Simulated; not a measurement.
One geometry of CH4ClGaS, SMILES `C[S][GaH][Cl]`, several functionals.

```yaml
crystal:
  periodic: [false, false, false]
  atoms:
    - {symbol: C, position_ang: [-0.217929, 1.338235, -0.337624]}
    - {symbol: S, position_ang: [0.751847, 0.542659, 0.978520]}
    - {symbol: Ga, position_ang: [0.452562, -1.584076, 0.637193]}
    - {symbol: Cl, position_ang: [-0.859400, -2.119070, -0.981895]}
    - {symbol: H, position_ang: [-0.980958, 0.669349, -0.730597]}
    - {symbol: H, position_ang: [-0.693054, 2.217443, 0.095506]}
    - {symbol: H, position_ang: [0.446713, 1.645407, -1.143516]}
    - {symbol: H, position_ang: [1.100228, -2.709938, 1.482414]}
basis:
  gaussian: {orbitals: def2-TZVPP}
hamiltonian: {xc: pbe0, dispersion: d4}
output: {orbitals: {seedname: orbitals}}
```

```sh
$ dft run in.yaml --threads 4 --pin off --events-out ev --progress --plain
```

Shortened log:

```
Functional definition: PBE0
1469 factors; their error is unknown
mean field evaluation 1: about -76820.9425 eV, gradient 4.8e1 eV
mean field evaluation 2: about -76817.5859 eV, gradient 6.2e1 eV
mean field evaluation 4: about -76825.5637 eV, gradient 2.3e0 eV
mean field evaluation 8: about -76825.7968 eV, gradient 5.8e-2 eV
mean field -76825.79683950 eV, -2823.2959594562 hartree, gradient 7.7e-5 eV, S^2 0.000000; 0 other end points of the search recorded, 0 dependent functions left out
reference -76825.79686945 eV, -2823.2959605567 hartree; 37, 37 occupied and 182, 182 virtual orbitals, 1469 factors
Total energy: -76825.97989704 eV, -2823.3026866967 hartree
```

It took 3.2 s on 4 threads of a server CPU on a shared host, with 0.69 GiB of host memory at the peak.

The same input with `hamiltonian: {xc: {name: B97M-V}}` (abridged; 9.5 s):

```
Functional definition: B97M-V
mean field evaluation 16: about -76825.9867 eV, gradient 1.6e-3 eV
mean field -76825.98673969 eV, -2823.3029381594 hartree, gradient 4.3e-5 eV, S^2 0.000000
Total energy: -76825.98679829 eV, -2823.3029403129 hartree
```

Changing it to `hamiltonian: {xc: {name: BLYP}, dispersion: d4}` (abridged; 2.1 s):

```
Functional definition: BLYP
mean field evaluation 16: about -76842.8848 eV, gradient 1.4e-4 eV
mean field -76842.88477674 eV, -2823.9239295673 hartree, gradient 6.3e-5 eV, S^2 0.000000
Total energy: -76843.34324649 eV, -2823.9407780196 hartree
```

With the line `hamiltonian: {xc: {name: r2SCAN0}, dispersion: d4}` (abridged; 6 s):

```
Functional definition: r2SCAN0
mean field evaluation 16: about -76838.4353 eV, gradient 3.7e-5 eV
mean field -76838.43534710 eV, -2823.7604160440 hartree, gradient 3.7e-5 eV, S^2 0.000000
Total energy: -76838.49569747 eV, -2823.7626338790 hartree
```

Changing it to `hamiltonian: {xc: {name: PBE-QIDH}}` (abridged; 5.5 s):

```
Functional definition: PBE-QIDH
mean field evaluation 16: about -76804.0647 eV, gradient 4.6e-5 eV
mean field -76804.06470590 eV, -2822.4973182771 hartree, gradient 4.0e-6 eV, S^2 0.000000
20 core orbitals not correlated: weight in the atoms' cores, before any rotation towards them, 1.000 or more for the frozen orbitals, at most 0.000 for the correlated occupied ones
second order -23.59781148 eV of doubles, -0.00000000 eV of singles
Total energy: -76811.93065521 eV, -2822.7863865822 hartree
```

Changing it to `hamiltonian: {xc: {name: r2SCANh}, dispersion: d4}` (abridged; 6 s):

```
Functional definition: r2SCANh
mean field evaluation 16: about -76839.0187 eV, gradient 1.7e-4 eV
mean field -76839.01872270 eV, -2823.7818547017 hartree, gradient 6.4e-5 eV, S^2 0.000000
Total energy: -76839.07264002 eV, -2823.7838361268 hartree
```
